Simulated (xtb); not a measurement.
The xtb input:
```
$ xtb mol.xyz --gfn 2 --chrg 1 --opt vtight --json

# file mol.xyz
4

Ge     0.00409615     0.00889222    -0.03383366
H     -0.89045685    -1.23793381     0.02171963
H     -0.62855685     1.37684331     0.00481354
H      1.54750534    -0.14257071    -0.03492679
```

Problem. What does this run give for the total energy at the end of the optimisation, HOMO-LUMO gap?

Solution. 
```
Property                                          Value
-------------------------------------------  ----------
total energy at the end of the optimisation  -2.9329 Eh
HOMO-LUMO gap                                   3.81 eV
```
